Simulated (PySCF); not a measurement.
Al(H)2(Cl)(OH2) (AlClH4O), SMILES O.[AlH2][Cl] (of its parts, which are bonded in the computed structure), neutral, multiplicity 1.

Coordinates come from a PBE-D3(BJ)/def2-TZVP optimisation.

Calculation: PBE-D3(BJ)/def2-TZVP (PySCF).

Frequencies are harmonic and unscaled.

| mode | ν (cm⁻¹) | IR (km/mol) | moving atoms (share of kinetic energy) |
|---|---|---|---|
| 1 | 133 | 16.6 | O 39 %, H 27 %, Cl 21 %, Al 13 % |
| 2 | 187 | 46.9 | H 89 % |
| 3 | 369 | 19.9 | O 49 %, Al 37 %, H 13 % |
| 4 | 383 | 77.8 | H 88 % |
| 5 | 443 | 58.6 | Cl 44 %, Al 40 %, H 8 % |
| 6 | 469 | 34.3 | H 91 % |
| 7 | 565 | 185.2 | H 79 %, O 12 % |
| 8 | 611 | 201.2 | H 88 % |
| 9 | 719 | 144.3 | H 91 % |
| 10 | 759 | 297.9 | H 90 %, Al 8 % |
| 11 | 1574 | 89.9 | H 93 % |
| 12 | 1858 | 191.7 | H 97 % |
| 13 | 1899 | 190.8 | H 96 % |
| 14 | 3565 | 64.2 | H 96 % |
| 15 | 3707 | 123.9 | H 93 % |
